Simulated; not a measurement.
Results of a calculation; reference values are marked as such.
Ionisation ladder of nickel, from Ni XI to Ni XXI. Each ion is in the ground configuration listed by NIST, and IE = E(next ion) - E(this ion). Level of theory: scalar-relativistic Kohn-Sham, PBEsol, spin-polarised, spherical densities, finite nucleus; open shells are filled with parallel spins first; Fermi nuclear charge, rms radius 3.7757 fm (a radial shooting solver on a logarithmic mesh with Libxc functionals).

| species | configuration | E (hartree) | IE, Delta-SCF (eV) | IE, NIST (eV) | kind | error (eV) |
|---|---|---|---|---|---|---|
| Ni XI | [Ar] | -1481.95976 | 320.26 | 320 | semi-emp. | +0.8 |
| Ni XII | [Ne] 3s2 3p5 | -1470.19034 | 352.08 | 351.6 | semi-emp. | +0.5 |
| Ni XIII | [Ne] 3s2 3p4 | -1457.25148 | 383.94 | 384.5 | semi-emp. | -0.6 |
| Ni XIV | [Ne] 3s2 3p3 | -1443.14189 | 427.13 | 429 | semi-emp. | -2.2 |
| Ni XV | [Ne] 3s2 3p2 | -1427.44525 | 461.75 | 463 | semi-emp. | -1.0 |
| Ni XVI | [Ne] 3s2 3p1 | -1410.47614 | 496.29 | 495 | semi-emp. | +0.9 |
| Ni XVII | [Ne] 3s2 | -1392.23800 | 569.58 | 571.1 | semi-emp. | -1.5 |
| Ni XVIII | [Ne] 3s1 | -1371.30648 | 608.37 | 607.02 | semi-emp. | +1.4 |
| Ni XIX | [Ne] | -1348.94916 | 1545.5 | 1540.1 | exp. | +5.4 |
| Ni XX | [He] 2s2 2p5 | -1292.15375 | 1648.6 | 1646 | semi-emp. | +2.6 |
| Ni XXI | [He] 2s2 2p4 | -1231.56914 | 1751.2 | 1758 | semi-emp. | -6.8 |

Reference values: NIST Atomic Spectra Database (exp. = measured, semi-emp. = semi-empirical, theory = theoretical value adopted there). Errors are taken from the NIST values before rounding. The ionisation energy per charge of the ion left behind rises most, in proportion, at Ni XIX ([Ne]), from 33.799 to 81.341 eV. Against the entries that are not theoretical the mean signed error is 0.0 % and the largest -0.5 %. Open shells are spherical and high-spin; term and fine-structure splittings are not resolved.

Timing: 12 timed runs behind this took 0.05 to 2.4 s of wall time each (median 0.07 s), on one thread (processor not recorded).
